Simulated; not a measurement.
Species: GaH₂F, charge 0, singlet. GaH2F (SMILES [F][GaH2]).
B3LYP-D3(BJ)/def2-TZVP minimum from the program:
```xyz
4

Ga    -0.1560    -0.2939     0.1074
H      0.6274    -1.0434     1.2237
H     -1.4956    -0.5922    -0.6263
F      0.6339     1.1941    -0.4361
```
Charge 0, spin multiplicity 1.

Quantity: atomisation energy (electronic, to ground-state atoms), in kcal/mol. UHF or UKS for unpaired electrons; spin-orbit terms are left out. Cores are frozen in correlated methods (noble-gas shells, and filled d and f shells in the p block). No relativity. CBS(X,Y): correlation extrapolated as X^-3, Hartree-Fock from the larger set (Q,5: extrapolated as (X+1)exp(-9√X)). A bracket is a step between two methods taken in the basis named. Double hybrids freeze cores in their MP2 part. Where a partner has so few electrons that a lower coupled-cluster level is exact, that level stands in.

CCSD(T)/CBS(cc-pVQZ,cc-pV5Z) + [CCSDT(Q) - CCSD(T)]/cc-pVQZ + [CCSDTQ - CCSDT(Q)]/cc-pVDZ gives 252.4 kcal/mol.

Problem. What does PBE/def2-TZVPD give here, and how do the other levels compare?

Solution. PBE gives 246.4 kcal/mol, 6.0 kcal/mol below it. Differences of the others: B3LYP/def2-TZVPD -8.5; PBE0/def2-TZVPD -10.4; wB97M-V/def2-TZVPD -4.8; B2PLYP/def2-TZVPD -7.0; CCSD(T)/CBS(cc-pVQZ,cc-pV5Z) 0.0 kcal/mol.
